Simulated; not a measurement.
Method: frozen-core CCSD(T)/cc-pVTZ // PBE0-D4/def2-TZVP.

Input:
```yaml
crystal:
  periodic: [false, false, false]
  atoms:
    - { symbol: C, position_ang: [-1.090931, -0.527999, -0.070218] }
    - { symbol: Si, position_ang: [-0.503013, 0.791207, 1.313183] }
    - { symbol: C, position_ang: [0.913629, 1.184537, 0.245309] }
    - { symbol: Si, position_ang: [0.659342, -0.34219, -0.547244] }
    - { symbol: H, position_ang: [-1.498747, -1.48411, 0.254872] }
    - { symbol: H, position_ang: [-1.786267, -0.023449, -0.740476] }
    - { symbol: H, position_ang: [1.726695, 1.888851, 0.346022] }
    - { symbol: H, position_ang: [1.616551, -1.462866, -0.812175] }
basis:
  gaussian: { orbitals: cc-pVTZ }
correlation:
  method: ccsd_t
```

Output:

```
WARN dft: RAYON_NUM_THREADS=2 ignored (pool sized by the plan → 2); use --threads N
Functional definition: HF
1058 factors; integrals over basis functions are off by at most 1.1e-3 eV
mean field evaluation 1: about -17843.2422 eV, gradient 3.8e1 eV
mean field evaluation 2: about -17843.5421 eV, gradient 3.8e1 eV
mean field evaluation 4: about -17847.4698 eV, gradient 3.9e0 eV
mean field evaluation 8: about -17847.5559 eV, gradient 3.5e-1 eV
mean field evaluation 16: about -17847.5577 eV, gradient 2.3e-6 eV
mean field evaluation 32: about -17835.4447 eV, gradient 3.7e1 eV
mean field -17847.55769089 eV, -655.8856476310 hartree, gradient 2.3e-6 eV, S^2 0.000000; 1 other end points of the search recorded, 0 dependent functions left out
12 core orbitals not correlated
reference -17847.55769089 eV, -655.8856476310 hartree; 10, 10 occupied and 162, 162 virtual orbitals, 1058 factors
second order -15.02739588 eV of doubles, -0.00000000 eV of singles
cycle   1  -15.34774073 eV  change   -3.2e-1 eV  update   1.1e-1
cycle   2  -15.81426128 eV  change   -4.7e-1 eV  update   3.6e-2
cycle   3  -15.92515783 eV  change   -1.1e-1 eV  update   2.1e-2
cycle   4  -15.91586320 eV  change    9.3e-3 eV  update   7.3e-3
cycle   5  -15.91441054 eV  change    1.5e-3 eV  update   5.2e-3
cycle   6  -15.91579397 eV  change   -1.4e-3 eV  update   2.3e-3
cycle   7  -15.91521054 eV  change    5.8e-4 eV  update   9.9e-4
cycle   8  -15.91549116 eV  change   -2.8e-4 eV  update   3.6e-4
cycle   9  -15.91554964 eV  change   -5.8e-5 eV  update   1.3e-4
cycle  10  -15.91545308 eV  change    9.7e-5 eV  update   5.6e-5
cycle  11  -15.91549374 eV  change   -4.1e-5 eV  update   2.5e-5
cycle  12  -15.91549639 eV  change   -2.7e-6 eV  update   8.6e-6
perturbative correction -0.89495655 eV, -0.0328890468 hartree
Total energy: -17864.36814384 eV, -656.5034203823 hartree
```

Cost: very roughly 60 core-seconds.
